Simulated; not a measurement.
Polarisabilities and homonuclear dispersion coefficients (atomic units). All-electron calculation, scalar-relativistic Kohn-Sham, LDA (Slater exchange, Perdew-Wang correlation), spin-polarised, spherical densities, finite nucleus; open shells are filled with parallel spins first (spin-orbit coupling, left out, can overturn this in heavy ions); Fermi nuclear charge, rms radius of each element as measured or else 0.836 A^(1/3) + 0.57 fm. Program: a radial shooting solver on a logarithmic mesh with Libxc functionals. Response by self-consistent Sternheimer equations with the Hartree and adiabatic LDA kernel, the relativistic mass of each level held fixed and spin-orbit coupling left out. For heavy and open-shell atoms this level of theory can miss by tens of per cent. "Uncoupled" leaves out the induced potential. Quadrupole and octupole values are given only where no p, d or f shell is open.

species      configuration  alpha1 (bohr^3)  alpha1, uncoupled  alpha2 (bohr^5)  alpha3 (bohr^7)     C6     C8  recommended alpha1
Ru+               [Kr] 4d7            16.60              25.54                -                -  106.3      -                   -
Br2+     [Ar] 3d10 4s2 4p3            8.182              12.86                -                -  39.55      -                   -
Pb                [Hg] 6p2            66.84              94.61                -                -  768.4      -            47 +/- 3
Dy2+             [Xe] 4f10            9.250              23.29                -                -  46.05      -                   -
Sr2+                  [Kr]            5.933              9.381            18.03            115.3  29.52  501.7                   -
Hf3+         [Xe] 4f14 5d1            6.538              10.21                -                -  30.82      -                   -
Fr+                   [Rn]            20.50              34.85            126.1             1599  211.9   6821                   -

Recommended values: Schwerdtfeger and Nagle, table of static dipole polarisabilities (2023 update), measured or computed.

Timing: 7 timed runs behind this took 1.2 to 5.6 s of wall time each (median 2.6 s), on one thread (processor not recorded).
